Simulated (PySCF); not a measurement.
SMILES [O+]#[C-]->[Rh+]1234(<-[C-]#[O+])<-[cH]5[cH]->1[cH]->2[c-]->3(O)[cH]->45, C$_{7}$H$_{5}$O$_{3}$Rh: shieldings with and without spin–orbit coupling

Bonds: Rh1-C2, Rh1-C4, Rh1-C5, Rh1-C6, Rh1-C7, Rh1-C13, Rh1-C15, C2-O3, C2-C4, C2-C7, C4-C5, C5-C6, C6-C7, C13-O14, C15-O16. O3 carries H8; C4 carries H9; C5 carries H10; C6 carries H11; C7 carries H12.

Method: GIAO shieldings at PBE0/pcSseg-1 (x2c-TZVPall-2c with s functions decontracted on Rh), isolated molecule, finite nuclei, structure from PBE0-D3(BJ)/def2-SVP; PySCF 2.14.0.

Equivalent atoms are averaged.

Isotropic shieldings, scalar-relativistic X2C:
```
  atoms  σ (ppm)
    Rh1      662
     O3    239.3
O14/O16    -76.2
     C2     41.7
  C4/C7    106.6
  C5/C6    101.7
C13/C15    -34.6
     H8    27.96
 H9/H12    26.13
H10/H11    26.35
```

(1) Give the shieldings of the two-component calculation and the changes.

(2) How much does spin–orbit coupling lower the total energy, and what happens to the HOMO–LUMO gap?

Answers

(1) 
```tsv
atoms	place against the nearest atom past Zn	spin change	σ, full (ppm)
Rh1	itself	+599	1261
O3	2 bonds away	+0.8	240.2
O14/O16	2 bonds away	+2.7	-73.6
C2	bonded	+0.6	42.3
C4/C7	bonded	+0.9	107.5
C5/C6	bonded	+0.8	102.5
C13/C15	bonded	+15.8	-18.8
H8	3 bonds away	+0.07	28.03
H9/H12	2 bonds away	-0.13	26.00
H10/H11	2 bonds away	-0.12	26.23
```

Spin change: spin–orbit X2C less spin-free X2C; at a heavy nucleus it also holds the spin-dependent field terms, which shield all compounds of the element alike (a few ppm at F already). Among H and C the largest spin change is at C13/C15 (bonded): shielded by 15.8 ppm, so its chemical shift falls against a spin-free estimate.

(2) With screened-nuclear spin–orbit coupling the energy falls by 11.3 eV, nearly all of it in the cores of the heavy atoms; the gap goes from 4.77 to 4.76 eV.

Timing: of two timed runs behind this (inputs of 16 atoms), the shorter needed 95 s of wall time and the longer 5.2 min, on one thread of AMD EPYC 9R14. The hosts were shared, so the times are rough.
